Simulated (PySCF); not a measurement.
```xyz
18

B     -2.5550     0.0930     0.0028
N     -1.8318     1.3206    -0.0006
B     -0.4398     1.6193    -0.0027
N      0.6384     0.6832    -0.0021
B      2.0224     1.0799    -0.0043
N      2.8167    -0.1026    -0.0032
B      1.9385    -1.2241     0.0000
N      0.5870    -0.7278     0.0006
B     -0.5564    -1.5831     0.0037
N     -1.9230    -1.1839     0.0047
H     -3.7655     0.1371     0.0042
H     -2.4187     2.1463    -0.0016
H     -0.0992     2.7776    -0.0053
H      2.3994     2.2194    -0.0067
H      3.8247    -0.1393    -0.0040
H      2.2316    -2.3880     0.0019
H     -0.3009    -2.7630     0.0056
H     -2.5684    -1.9647     0.0071
```

Charge 0, multiplicity 1.

Give the Mulliken and meta-Löwdin atomic charges from ωB97X-D3(BJ)/def2-TZVP // PBE0-D3(BJ)/def2-SVP in PySCF.


| atom | Mulliken (e) | meta-Löwdin (e) |
|---|---|---|
| B1 | 0.11 | 0.15 |
| N2 | -0.32 | -0.37 |
| B3 | 0.03 | 0.14 |
| N4 | -0.05 | -0.15 |
| B5 | 0.11 | 0.12 |
| N6 | -0.39 | -0.36 |
| B7 | 0.11 | 0.12 |
| N8 | -0.05 | -0.15 |
| B9 | 0.03 | 0.14 |
| N10 | -0.32 | -0.37 |
| H11 | 0.00 | -0.02 |
| H12 | 0.23 | 0.25 |
| H13 | 0.00 | -0.01 |
| H14 | 0.03 | 0.01 |
| H15 | 0.22 | 0.25 |
| H16 | 0.03 | 0.01 |
| H17 | 0.00 | -0.01 |
| H18 | 0.23 | 0.25 |
